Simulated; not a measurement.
# Two structures, one formula

The two ends of one reaction step of CH₇FSi₂, closed shell (PBE0-D4/def2-TZVP).

A:

```xyz
11
angstrom
Si -0.7435 -0.3857 -0.2409
Si 1.2550 0.2332 -1.2966
F 2.4998 -0.4546 -0.5409
H 1.4701 1.7053 -1.2446
H 1.2996 -0.1984 -2.7192
H -0.9403 -1.8541 -0.3984
H -1.8486 0.3003 -0.9713
C -0.7478 0.0908 1.5728
H 0.0718 -0.4012 2.1006
H -0.6299 1.1698 1.6919
H -1.6862 -0.2052 2.0466
```

B:

```
11
angstrom
Si -0.6524 -0.9010 -0.0593
Si 1.1696 1.3760 -1.5347
F 0.8207 -0.6126 -0.7489
H 2.5277 1.3228 -0.8531
H 1.6793 0.7095 -2.8015
H -0.6258 -2.3587 0.2004
H -1.6563 -0.5626 -1.0901
C -0.7890 0.1039 1.4818
H 0.0289 -0.1211 2.1698
H -0.7709 1.1702 1.2487
H -1.7319 -0.1264 1.9869
```

Basis: def2-TZVPP; cores frozen in the correlated methods. B3LYP uses VWN-RPA correlation.

(1) Which structure is lower at CCSD(T), and by how much? (Judge from chemistry; the value comes from the calculation.)

No T1 diagnostic of these runs exceeds 0.012.

Results:

(1) The calculation gives: A, by 1.902 eV (electronic energy, against the other). By their contacts, A is CH₇FSi₂ ([CH3][SiH2][SiH2][F]) and B is a complex of CH₅FSi ([CH3][SiH2][F]) + SiH₂.

All methods give the same order:

| method | E(B) − E(A) (eV) |
| --- | --- |
| SPW92 | 1.986 |
| PBE-D4 | 1.971 |
| BLYP-D4 | 1.782 |
| r2SCAN-D4 | 2.057 |
| B97M-V | 1.882 |
| PBE0-D4 | 2.049 |
| B3LYP-D4 | 1.865 |
| r2SCAN0-D4 | 2.080 |
| BHLYP-D4 | 1.926 |
| CAM-B3LYP-D4 | 1.892 |
| wB97X-V | 2.004 |
| wB97M-V | 1.784 |
| B2PLYP | 1.921 |
| PBE-QIDH | 2.093 |
| RPA on PBE | 1.791 |
| HF | 1.940 |
| MP2 | 1.995 |
| CCSD | 1.899 |
| CCSD(T) | 1.902 |

Labels in which every atom is bracketed show which atoms are joined, not bond orders.

For scale, one of the runs: CCSD(T)/def2-TZVPP, 244 basis functions, launched by `dft run in.yaml --threads 4 --pin off --events-out ev --progress --plain --max-ram 9574MiB`. Hardware: 4 CPU threads of an Arm Neoverse V2, shared host. Wall time 78 s; peak host memory 4.6 GiB.
